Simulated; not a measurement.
Mean bond length (Å) of eight compounds of closed-shell metals: PBE-D3(BJ) beside PBE0-D3(BJ), computed with an electronic-structure code for isolated molecules in the bases named; differences from unrounded values. The eight are the first of their class met in an unordered collection, after screening for sound electronic states; none was chosen by its value. Each level has its own optimised geometry.

```csv
molecule,basis,PBE0-D3(BJ),PBE-D3(BJ),difference
"Mg(F)(iPr) (C3H7FMg), SMILES C[CH](C)[Mg][F]",def2-SVP,1.334,1.343,0.009
"Ga(F)2(OH)(OH2) (F2GaH3O2), SMILES O.[F][Ga]([OH])[F] (of its parts, which are bonded in the computed structure), neutral, multiplicity 1",def2-SVP,1.465,1.485,0.020
"Zn(Br)(SiH3) (BrH3SiZn), SMILES [SiH3][Zn][Br]",def2-SVP,1.820,1.827,0.006
"Ga(PH2)3 (GaH₆P₃), SMILES [Ga]([PH2])([PH2])[PH2]",def2-SVP,1.726,1.742,0.015
"Ga(F)(vinyl)(OH) (C2H4FGaO), SMILES C=[CH][Ga]([OH])[F]",def2-SVP,1.381,1.393,0.012
"Al(OH)(OMe)(NH2) (CH6AlNO2), SMILES C[O][Al]([NH2])[OH]",def2-SVP,1.284,1.296,0.012
"Al(H)2(OH)(OMe2) (C2H9AlO2), SMILES COC.[OH][AlH2] (of its parts, which are bonded in the computed structure), neutral, multiplicity 1",def2-SVP,1.333,1.345,0.012
"Mg(SeH)(GeH3) (GeH4MgSe), SMILES [SeH][Mg][GeH3]",def2-SVP,1.855,1.867,0.012
```

PBE-D3(BJ) lies below PBE0-D3(BJ) in 0 and above it in 8 of the eight; the mean signed difference is 0.012 and the largest 0.020 Å.
